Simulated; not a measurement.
The dubnium ion Db4+, 101 electrons, occupied as [Rn] 5f14 6d1. All-electron calculation, scalar-relativistic Kohn-Sham, BLYP, spin-polarised, spherical densities, finite nucleus; open shells are filled with parallel spins first (spin-orbit coupling, left out, can overturn this in heavy ions); Fermi nuclear charge, rms radius 5.96 fm (estimated from 0.836 A^(1/3) + 0.57 fm). Program: a radial shooting solver on a logarithmic mesh with Libxc functionals.

X-ray form factor f0, the Fourier transform of the density (f0(0) = 101):

sin(theta)/lambda (1/angstrom),f0 (electrons)
0.05,100.189
0.1,97.876
0.15,94.371
0.2,90.081
0.25,85.399
0.3,80.643
0.4,71.702
0.5,64.071
0.6,57.772
0.8,48.208
1,41.330
1.25,34.980
1.5,29.994
2,22.151

Timing: the run behind this took 0.49 s of wall time on one thread (processor not recorded).
